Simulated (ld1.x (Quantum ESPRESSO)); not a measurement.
Scattering properties, ultrasoft potential for gadolinium (Gd)

ld1.x (Quantum ESPRESSO) 7.5 input, shortened:

```
&input
   title='Gd', zed=64., rel=1, dft='WC', iswitch=3,
   config='[Xe] 4f7 5d1 6s2 6p0'
 /
 &inputp
   pseudotype=3, tm=.true., lloc=-2, rcloc=1.65,
   nlcc=.true., rcore=1.36,
   which_augfun='PSQ', rmatch_augfun_nc=.true.
 /
6
5S  1  0   2.00   0.00  2.05  2.20  0.0
6S  2  0   2.00   0.00  2.05  2.20  0.0
5P  2  1   6.00   0.00  2.25  2.90  0.0
6P  3  1   0.00   0.00  2.25  2.90  0.0
5D  3  2   1.00   0.00  3.00  3.60  0.0
5D  3  2   0.00   0.50  3.00  3.60  0.0
 &test
   configts(1)='5s2 5p6 5d1 6s2 6p0'
 /
```

The phase is arctan(r·u′/u) with u = r·R(r), unwrapped; energies in Ry, scanned from -6 to 5 Ry. A pole is an energy at which the radial function vanishes at the test radius. The pseudo phase is shifted by a multiple of π to meet the all-electron one at the reference energy, and phase errors are pseudo minus all-electron; the curves can meet again beyond the range given. Levels narrower than the energy grid can be missing from the lists of poles. n/a: not evaluated, since a narrow level or a reset projector energy made the automatic matching unsafe.

```csv
channel,radius (bohr),reference energy (Ry),"poles, all-electron","poles, pseudo",unbroken range about the reference energy with phases within 0.05 rad,phase error 1 Ry above the reference energy (rad)
s,3.90,-0.31,"0.53, 4.55","0.53, 3.96",n/a,n/a
p,3.90,-0.10,"-1.99, 1.30","-1.99, 1.25",-3.4 to 2.3,-0.008
d,3.90,-0.19,"0.04, 2.78","0.01, 1.32",-0.2 to 0.7,-0.183
```

The ghost test of this file was not conclusive. Its overlap operator is not positive definite in a basis up to 400 Ry (lowest eigenvalue p -0.23, d -3.52), so the file is unfit for use: the generalised eigenproblem breaks down once the basis is large enough, and its test numbers describe a broken file.

Phases in the p channel:

```
E (Ry)  all-electron  pseudo
 -6.00         1.462   1.462
 -5.74         1.460   1.460
 -5.48         1.457   1.457
 -5.22         1.454   1.454
 -4.96         1.450   1.451
 -4.70         1.447   1.447
 -4.44         1.443   1.443
 -4.18         1.438   1.439
 -3.92         1.433   1.435
 -3.66         1.428   1.431
 -3.40         1.422   1.195
 -3.14         1.414   1.411
 -2.88         1.405   1.403
 -2.62         1.394   1.393
 -2.36         1.378   1.376
 -2.10         1.321   1.319
 -1.84        -1.749  -1.750
 -1.58        -1.785  -1.786
 -1.32        -1.815  -1.817
 -1.06        -1.854  -1.855
 -0.80        -1.911  -1.912
 -0.54        -2.008  -2.009
 -0.28        -2.216  -2.217
 -0.02        -2.831  -2.831
  0.24        -3.937  -3.942
  0.50        -4.392  -4.398
  0.76        -4.561  -4.568
  1.02        -4.650  -4.658
  1.28        -4.708  -4.719
  1.54        -4.755  -4.768
  1.80        -4.798  -4.817
  2.06        -4.844  -4.873
  2.32        -4.904  -4.953
  2.58        -4.997  -5.099
  2.84        -5.190  -5.482
  3.10        -5.790  -6.618
  3.36        -7.008  -7.343
  3.62        -7.465  -7.565
  3.88        -7.622  -7.664
  4.14        -7.700  -7.721
  4.40        -7.748  -7.758
  4.66        -7.782  -7.785
  4.92        -7.807  -7.806
```

Timing: the run behind this took 1.9 s (wall time) on one thread (processor not recorded).
